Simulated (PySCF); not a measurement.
## SMILES C(=C)=CCI, C4H5I: coupling constants with relativity

Cartesian coordinates in Å; atom numbers follow the order of the lines, from 1:
```xyz
10

C     1.739   -1.000    0.797
C     0.608   -0.368    0.632
C    -0.527    0.267    0.453
C    -1.179    0.417   -0.870
I    -1.064    2.471   -1.613
H     1.766   -2.077    1.000
H     2.696   -0.470    0.738
H    -1.026    0.719    1.320
H    -0.706   -0.195   -1.647
H    -2.257    0.219   -0.834
```

Calculated values (PySCF 2.14.0): indirect couplings, PBE0/pcJ-1 (dyall-v2z on I), isolated molecule, finite nuclei, structure from PBE0-D3(BJ)/def2-SVP.

Non-relativistic values:
```
    coupling        atoms  J (Hz)
1J(127I,13C)      I5 – C4   -52.1
2J(127I,13C)      I5 – C3     0.0
 2J(127I,1H)  I5 – H9/H10    20.6
3J(127I,13C)      I5 – C2     6.2
 3J(127I,1H)      I5 – H8     4.0
4J(127I,13C)      I5 – C1    -3.3
 5J(127I,1H)   I5 – H6/H7     9.6
```

**Question.** What do two-component X2C with spin–orbit coupling give?

**Answer.** 
```tsv
coupling	atoms	with spin–orbit (Hz)
1J(127I,13C)	I5 – C4	-54.7
2J(127I,13C)	I5 – C3	-1.3
2J(127I,1H)	I5 – H9/H10	23.1
3J(127I,13C)	I5 – C2	5.3
3J(127I,1H)	I5 – H8	4.1
4J(127I,13C)	I5 – C1	-4.1
5J(127I,1H)	I5 – H6/H7	11.5
```

The largest listed coupling, 1J(127I,13C), ends at 1.05 times its non-relativistic value. Equivalent partners are averaged, as under fast rotation. Couplings to strongly quadrupolar nuclei (127I) are seldom resolved in solution.

Of two timed runs behind this (PBE0/pcJ-1 I:dyall-v2z indirect spin-spin coupling; inputs of 10 atoms), the shorter needed 2 min of wall time and the longer 3 min, on one thread of Arm Neoverse V2. The hosts were shared, so the times are rough.
